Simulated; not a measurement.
The numbers below are computed, except where a source is named.
Task: Po59+, 25 electrons, occupied as [Ar] 3d7 (the NIST ground configuration). Level of theory: scalar-relativistic Kohn-Sham, LDA (Slater exchange, VWN5 correlation), spin-polarised, spherical densities, finite nucleus; open shells are filled with parallel spins first (spin-orbit coupling, left out, can overturn this in heavy ions); Fermi nuclear charge, rms radius 5.5628 fm (a radial shooting solver on a logarithmic mesh with Libxc functionals). Some entries of the table are withheld. Estimate them.

| orbital | occ. | eigenvalue (hartree) | <1/r> (bohr^-1) | <r^2> (bohr^2) |
|---|---|---|---|---|
| 1s up | 1 | -3565.859 | 105.1 | 0.0003359 |
| 1s down | 1 | -3565.838 | 105.1 | 0.0003359 |
| 2s up | 1 | -757.9581 | 24.80 | 0.005041 |
| 2s down | 1 | -757.3798 | 24.82 | 0.005037 |
| 2p up | 3 | -667.9853 | 21.61 | 0.004315 |
| 2p down | 3 | -667.4974 | 21.62 | 0.004310 |
| 3s up | 1 | -278.6246 | 9.531 | 0.03046 |
| 3s down | 1 | -277.9688 | 9.517 | 0.03051 |
| 3p up | 3 | -252.6564 | 8.621 | 0.03108 |
| 3p down | 3 | -252.0095 | 8.608 | 0.03115 |
| 3d up | 5 | -229.3002 | 8.079 | 0.02498 |
| 3d down | 2 | -228.5070 | 8.070 | 0.02506 |
| 4s up | 0 | -141.5272 | 4.837 | 0.1119 |
| 4s down | 0 | -141.2919 | 4.830 | 0.1122 |
| 4p up | 0 | -131.3922 | 4.480 | (1) |
| 4p down | 0 | -131.1658 | 4.473 | (2) |

Result: 
(1) 4p up <r^2> (bohr^2): 0.1184
(2) 4p down <r^2> (bohr^2): 0.1188

Run time: the calculation behind this took 0.13 s on one thread (processor not recorded).
